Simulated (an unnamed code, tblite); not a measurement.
Removing and adding an electron: AlH2(iPr) (C3H9Al). The state is a singlet with charge 0. Geometry: r2SCAN-D4/def2-SVP. The unnamed code, gas phase; energy differences of separate SCF runs; the oxidised species was run as a doublet alone; the reduced species was run as a doublet alone.

```tsv
atom	x (Å)	y (Å)	z (Å)
Al1	-1.4938	0.9553	-0.7104
H2	-1.6866	1.0880	-2.2884
H3	-2.4179	1.8130	0.2669
C4	-0.1747	-0.3214	0.0199
C5	0.2633	-0.0170	1.4595
C6	1.0308	-0.5635	-0.9004
H7	-0.7587	-1.2707	0.0478
H8	-0.5930	0.0996	2.1438
H9	0.8515	0.9160	1.5158
H10	0.9048	-0.8205	1.8668
H11	1.6777	-1.3739	-0.5156
H12	0.7297	-0.8406	-1.9242
H13	1.6670	0.3357	-0.9814
```

The xTB rows come from tblite.

```tsv
level	−HOMO (eV)	vertical IE (eV)	−LUMO (eV)	vertical EA (eV)	HOMO–LUMO gap (eV)	IE − EA (eV)	remarks
GFN1-xTB	10.91	13.85	5.72	2.82	5.18	11.03	–
GFN2-xTB	10.01	13.00	5.89	3.01	4.12	10.00	–
PBE-D4/def2-TZVP	5.99	8.98	2.15	–	3.84	–	–
PBE-D4/def2-TZVPD	6.00	–	2.17	0.11	3.83	–	HOMO above zero (-1 doublet)
r2SCAN-D4/def2-TZVP	6.21	9.02	1.80	–	4.41	–	–
r2SCAN-D4/def2-TZVPD	6.21	–	1.80	0.10	4.40	–	HOMO above zero (-1 doublet)
PBE0-D4/def2-TZVP	7.19	9.18	1.37	–	5.81	–	–
PBE0-D4/def2-TZVPD	7.19	–	1.39	0.02	5.80	–	HOMO above zero (-1 doublet)
```

   A HOMO above zero means that the electron is unbound at that level or that self-interaction error raises the level; the energy of removing that electron tells which. Raw xTB energy differences between charge states are shifted by several eV; the methods need an empirical correction for them.

Run times (inputs of 13 atoms), wall time on Intel Xeon 6975P-C: r2SCAN-D4/def2-TZVPD single point in the unnamed code (2 runs), 1.9 to 4 s each on 4 threads. The hosts were shared, so the times are rough. The unnamed code was a development build.
